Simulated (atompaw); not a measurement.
# Varying the PAW (atompaw) potential for Np

Base potential:

Np (Z = 93), PAW, made with atompaw 4.2.0.5 (PBEsol, scalar-relativistic). Core [Xe] 4f14 5d10, reference 5f4 6s2 6p6 6d1.5 7s1.5 7p0. Waves: 6s (bound): rc 1.70 bohr; 7s (bound): rc 2.50 bohr; 6p (bound): rc 3.00 bohr; 7p (bound, empty): rc 3.00 bohr; 6d (bound): rc 3.00 bohr; 6d channel at 1.2 Ry: rc 3.00 bohr; 5f (bound): rc 3.00 bohr; 5f channel at 1.1 Ry: rc 3.00 bohr. Local part: troulliermartins scheme with l = 4 at 0 Ry, radius 2.35 bohr. Core correction: smooth core density matched at 2.95 bohr. Augmentation charge: sinc compensation charge, radius 2.35 bohr; PAW radius 3.00 bohr; waves and projectors: modrrkj vanderbiltortho.

All-electron outer shells of the reference configuration (PBEsol, scalar-relativistic, ld1.x):

| shell | level (eV) | outermost node (bohr) | outermost maximum (bohr) |
| --- | --- | --- | --- |
| 5p | -216.85 | 0.40 | 0.69 |
| 5d | -104.18 | 0.42 | 0.78 |
| 6s | -49.56 | 0.76 | 1.32 |
| 6p | -23.60 | 0.87 | 1.58 |
| 7s | -4.17 | 1.71 | 3.42 |
| 5f | -3.86 | 0.43 | 1.02 |
| 6d | -2.05 | 1.05 | 2.38 |
| 7p | -1.05 | 2.18 | 4.98 |

Cutoffs, loose and tight: the cutoffs (Ry, on a coarse ladder) from which the occupation-weighted sum of valence levels, in a spherical-Bessel basis at the reference potential, stays within 10 and 1 mRy of its value at 400 Ry. They see the waves, projectors and local potential, not the compensation charge or the core. A dash means not determined.

A true bound ghost makes a file unfit for plane-wave use even where its test errors are small: the radial tests pick states by their node count and pass the ghost by.

```csv
change,outcome,"cutoff, loose","cutoff, tight",bound ghosts
base,generated,15 Ry,30 Ry,"p, d"
"local potential troulliermartins scheme with l = 4 at 0 Ry, radius 1.26 bohr",failed: atompaw: The overlap operator has at least one negative eigenvalue!,–,–,–
"local potential troulliermartins scheme with l = 4 at 0 Ry, radius 1.70 bohr",failed: atompaw: The overlap operator has at least one negative eigenvalue!,–,–,–
"local potential troulliermartins scheme with l = 4 at 0 Ry, radius 2.18 bohr",generated,15 Ry,30 Ry,"p, d"
"local potential troulliermartins scheme with l = 4 at 0 Ry, radius 2.50 bohr",generated,15 Ry,30 Ry,"p, d"
```

(1) What comes out with this change to the base: local potential troulliermartins scheme with l = 4 at 0 Ry, radius 2.78 bohr?

(2) What comes out with this change to the base: local potential troulliermartins scheme with l = 4 at 0 Ry, radius 2.02 bohr?

Results:

(1) outcome: generated; cutoff, loose: 15 Ry; cutoff, tight: 30 Ry; bound ghosts: p.

(2) outcome: generated; cutoff, loose: 15 Ry; cutoff, tight: 25 Ry; bound ghosts: p, d.

Reading the sweep of the r_vloc (base included, trends over the rows without a ghost): Bound ghosts are found at 2.02, 2.18, 2.35, 2.5, 2.78 bohr. Every judged row has one, so this setting neither creates nor removes them. The generation fails at 1.26, 1.7 bohr.

Timing: 7 timed runs behind this (2 unconverged or failed) lasted 25 to 27 s of wall time each (median 26 s), on one thread (processor not recorded). Launch command: `atompaw < Np.input > Np.log`.
